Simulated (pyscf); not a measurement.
This saddle point was located with ωB97X-D3(BJ)/def2-SVP in PySCF.

```xyz
11

F     -3.2228    -1.6698    -0.4448
C     -1.9351    -1.4329    -0.3579
F     -1.7218    -0.6751     1.0157
O     -1.3734    -0.6209    -1.1345
Si    -0.5533     0.5751     0.1580
O     -1.2424     1.8433    -0.6444
O      0.9015    -0.1199    -0.1613
O     -0.2546     1.2958     1.6247
H     -1.6109     1.6255    -1.5076
H      1.5728     0.1965     0.4560
H     -0.7796     2.0842     1.7975
```
Charge 0, spin multiplicity 2.

Surface: doublet, charge 0. Lowest wavenumbers (cm⁻¹): 281i, 59, 96, 195, 260.

### Question
Name the species on either side of this saddle.

### Answer
`[OH][Si]([OH])([OH])[O][C]([F])[F]` [doublet] ⇌ `[O]=[C][F]` [doublet] + `[OH][Si]([OH])([OH])[F]`, an elimination read from left to right: C–F, O–Si broken and F–Si formed. At ωB97M-D3(BJ)/def2-TZVP it lies +29.9 kcal/mol from the left side (each side as separated species at their lowest minima found). This is the saddle that the search found; another between the same sides may lie lower.
